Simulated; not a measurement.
Fl, 114 electrons, occupied as [Rn] 5f14 6d9 7s2 7p3 (a chosen configuration; the ground configuration is not known). Calculated with a radial shooting solver on a logarithmic mesh with Libxc functionals: Dirac Kohn-Sham, B86b exchange with PBE correlation, spin-unpolarised, spherical densities, finite nucleus; open shells fill j = l - 1/2 first; Fermi nuclear charge, rms radius 6.1 fm (estimated from 0.836 A^(1/3) + 0.57 fm).

Spin-orbit splittings of the eigenvalues, e(l+1/2) - e(l-1/2), with zeta = 2 splitting/(2l+1) and mean radii in bohr:

shell  occ.  splitting (eV)  zeta (eV)  <r> j=l-1/2  <r> j=l+1/2
2p        6           12010       8010      0.02992      0.04369
3p        6            2914       1942      0.09523       0.1198
3d       10           485.9      194.3       0.1020       0.1085
4p        6           834.8      556.5       0.2170       0.2615
4d       10           132.1      52.82       0.2527       0.2643
4f       14           39.08      11.16       0.2434       0.2488
5p        6               ?          ?       0.4437       0.5302
5d       10           33.80      13.52       0.5583       0.5836
5f       14           7.374      2.107       0.6663       0.6820
6p        6           52.80      35.20       0.9388        1.162
6d        9           4.460      1.784        1.468        1.576
7p        3           4.475      2.983        2.633        3.857

Estimate the 5p splitting.

Answer. 241.8 eV (zeta = 161.2 eV).

Timing: the calculation behind this took 0.19 s of wall time on one thread (processor not recorded).
